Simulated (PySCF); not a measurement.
Molecule: `C=C(C)CC(Cl)(Cl)Cl`, C5H7Cl3.

Geometry (Å), atoms numbered from 1 in this order:
```xyz
15

C    -1.295    1.328    0.421
C    -0.682    0.285   -0.115
C    -1.348   -1.046   -0.274
C     0.744    0.404   -0.602
C     1.762   -0.244    0.327
Cl    1.502    0.260    2.010
Cl    3.411    0.255   -0.154
Cl    1.707   -2.017    0.255
H    -2.313    1.268    0.765
H    -0.808    2.280    0.543
H    -2.425   -0.948   -0.172
H    -0.996   -1.738    0.490
H    -1.120   -1.479   -1.246
H     0.850   -0.059   -1.587
H     1.008    1.460   -0.684
```

Frames of a GFN2-xTB Langevin trajectory at 400 K; GIAO PBE0/pcSseg-1 shieldings in PySCF 2.14, gas phase, non-relativistic; equivalent atoms averaged within each frame.

Shifts are taken against calculated references (same method and geometry level): TMS for 13C (186.93 ppm) and 1H (31.72 ppm); HCl for 35Cl (949.78 ppm). The references are static minima.

Q: How do the shifts (ppm) fluctuate along the trajectory?

A: 
```tsv
time (fs)	C2	C1	C5	C4	C3	Cl6/Cl7/Cl8	H9	H10	H14/H15	H11/H12/H13
optimised geometry	148.5	128.4	122.9	67.3	26.8	483	5.55	5.34	3.24	2.11
250	143.7	130.2	122.9	60.7	23.8	504	6.09	5.51	3.61	1.57
425	143.4	125.2	125.4	70.2	20.2	507	6.21	5.79	3.35	1.36
625	146.7	122.5	121.7	61.7	18.4	489	4.98	4.73	2.24	2.01
800	142.1	131.4	131.3	63.8	20.5	499	6.19	6.61	2.86	1.76
1000	152.3	125.5	119.8	77.3	31.0	452	4.73	5.33	4.03	2.77
mean of frames	145.6	127.0	124.2	66.7	22.8	490	5.64	5.59	3.22	1.89
standard deviation	4.1	3.7	4.4	7.0	5.0	22	0.72	0.69	0.69	0.55
```

5 frames give an uncertainty of the mean of about the standard deviation over 2.2 at best, since frames this close in time may not be independent; classical motion lacks zero-point vibration, and the reference would need the same averaging.

Timing: 6 timed runs behind this (PBE0/pcSseg-1 NMR shielding; inputs of 15 atoms) took 26 to 52 s of wall time each (median 29 s), on one thread of Arm Neoverse N1 or Intel Xeon 6975P-C. The hosts were shared, so the times are rough.
